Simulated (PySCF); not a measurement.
C2H9BClN, neutral, multiplicity 1.

```xyz
14

B     -0.4755    -1.0935     0.0000
H     -0.5327    -1.7443    -1.0254
H     -0.5327    -1.7443     1.0254
Cl    -1.7046     0.3213     0.0000
C      1.2969     0.3622     1.2291
N      1.0190    -0.4173     0.0000
C      1.2969     0.3622    -1.2291
H      2.3168     0.7746     1.2075
H      0.5588     1.1713     1.2899
H      1.1694    -0.2939     2.0988
H      1.6359    -1.2342     0.0000
H      2.3168     0.7746    -1.2075
H      0.5588     1.1713    -1.2899
H      1.1694    -0.2939    -2.0988
```

The structure is a stationary point at B3LYP-D3(BJ)/def2-SVP. The structure was generated by enumeration; whether it is a known compound was not checked.

Method: HF/pcSseg-1 in PySCF. Non-relativistic, no solvent.

Q: Give the absolute GIAO shielding of each atom: isotropic value and principal components (ppm). (An estimate is asked for; the answer gives what the named calculation found.)

A: 
```csv
atom,σ(iso),σ11,σ22,σ33,span
B1,116.5,111.0,112.3,126.3,15.3
H2,28.9,24.6,29.0,33.1,8.6
H3,28.9,24.6,29.0,33.1,8.6
Cl4,1071.0,987.5,1049.2,1176.3,188.9
C5,153.3,126.0,145.8,188.2,62.2
N6,222.0,209.3,213.1,243.5,34.3
C7,153.3,126.0,145.8,188.2,62.2
H8,29.7,25.0,27.6,36.7,11.8
H9,28.4,22.9,29.8,32.4,9.5
H10,29.1,24.4,26.5,36.4,11.9
H11,29.8,23.3,24.9,41.1,17.8
H12,29.7,25.0,27.6,36.7,11.8
H13,28.4,22.9,29.8,32.4,9.5
H14,29.1,24.4,26.5,36.4,11.9
```
